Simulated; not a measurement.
Au(CO)(SMe) (C2H3AuOS) was relaxed with PBE-D4 (def2-SVP) in these states: charge +1 doublet, neutral singlet. The geometries follow in no particular order.

In the def2 sets Au takes a core potential; there is no spin–orbit coupling.

A:

```xyz
8

Au    0.034   -0.559    1.372
C     0.157    0.095    3.183
O     0.232    0.527    4.247
S    -0.115   -1.385   -0.757
C    -0.081    0.114   -1.828
H    -0.939    0.783   -1.628
H    -0.154   -0.253   -2.871
H     0.865    0.677   -1.719
```

B:

```xyz
8

Au    1.395    0.375    0.299
C     2.831    0.077    1.621
O     3.651   -0.101    2.387
S    -0.232    0.792   -1.316
C    -1.692   -0.141   -0.828
H    -1.443   -1.224   -0.765
H    -2.482    0.037   -1.581
H    -2.026    0.185    0.182
```

Q: Judge from the bond lengths which geometry belongs to which state (an estimate).

A: A is the neutral singlet (Au1–C2 1.929 Å, S4–C5 1.842 Å, Au1–S4 2.288 Å); B is the charge +1 doublet (Au1–C2 1.974 Å, S4–C5 1.800 Å, Au1–S4 2.330 Å).

Timing: of two timed runs behind this (PBE-D4/def2-SVP relaxation; inputs of 8 atoms), the shorter needed 21 s of wall time and the longer 26 s, on 2 threads of AMD EPYC 7R43. The hosts were shared, so the times are rough. The program was a development build.
